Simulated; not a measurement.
Valence configurations of Np (all share [Rn]). Calculated with a radial shooting solver on a logarithmic mesh with Libxc functionals: non-relativistic Kohn-Sham, BLYP, spin-polarised, spherical densities, point nucleus; open shells are filled with parallel spins first (spin-orbit coupling, left out, can overturn this in heavy ions); relativity is left out, which matters for an element this heavy. Energies are relative to 5f4 6d1 7s2; eigenvalues in eV for spin up.

| valence | E (eV) | moment (Bohr magnetons) | e(5f) | e(6d) | e(7p) | e(7s) |
|---|---|---|---|---|---|---|
| 5f4 6d1 7s2 | 0.000 | 5 | -11.811 | -3.913 | - | -3.430 |
| 5f4.5 6d1 7s1.5 | -3.740 | 6 | -8.899 | -2.831 | - | -3.059 |
| 5f5 7s2 | -6.513 | 5 | -7.960 | - | - | -3.100 |
| 5f6 6d1 | -7.861 | 7 | -1.816 | -0.537 | - | - |
| 5f3.5 6d1.5 7s2 | 4.301 | 5 | -13.745 | -4.438 | - | -3.560 |
| 5f4.5 6d1.5 7s1 | -3.850 | 7 | -7.966 | -2.307 | - | -2.842 |
| 5f4 7s2 7p1 | 3.175 | 5 | -14.821 | - | -2.154 | -4.598 |
| 5f4 6d2 7s1 | -0.676 | 7 | -9.787 | -2.746 | - | -2.956 |
| 5f4 6d0.5 7s2 7p0.5 | 1.443 | 5 | -13.323 | -4.926 | -1.748 | -4.031 |
| 5f4.5 6d0.5 7s2 | -3.601 | 5 | -9.885 | -3.375 | - | -3.279 |

NIST lists [Rn] 5f4 6d1 7s2 as the ground configuration; this level of theory puts 5f6 6d1 lower, by 7.861 eV. The energies are those of spherical high-spin densities, not of single terms. Relativity is left out, which favours d and f over s occupation in heavy atoms.

Run times: 10 timed runs behind this took 0.36 to 0.4 s of wall time each (median 0.38 s), on one thread (processor not recorded).
